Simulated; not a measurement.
The gradient vanishes at this geometry of [Ge(O)H3]− (point group C2v).

```xyz
5

Ge     0.0265     0.0000     0.0000
O      1.7548     0.0000     0.0000
H     -0.0562     1.6578     0.0000
H     -1.6689     0.0000     0.0000
H     -0.0562    -1.6578     0.0000
```
Charge -1, spin multiplicity 1.

Problem. Minimum or saddle, according to PBE-D3(BJ)/def2-TZVPD, restricted?

Solution. First-order saddle, 918i cm⁻¹. Vibrational wavenumbers (cm⁻¹): 918i, 594, 611, 749, 900, 1118 (the lowest ones). The lowest imaginary mode moves mainly H4, H3, H5. Stepping along it and relaxing lowers the energy by 54.4 kcal/mol: the bonds are kept, in a shape that is four-coordinate with largest angles of 116° and 116° (that point against this one: Ge–H 1.60 against 1.66/1.70 Å; H–Ge–H angles differing by up to 72°), and the point group is then C3v (minimum). The finite-difference Hessian keeps the D3 coordination weights fixed.
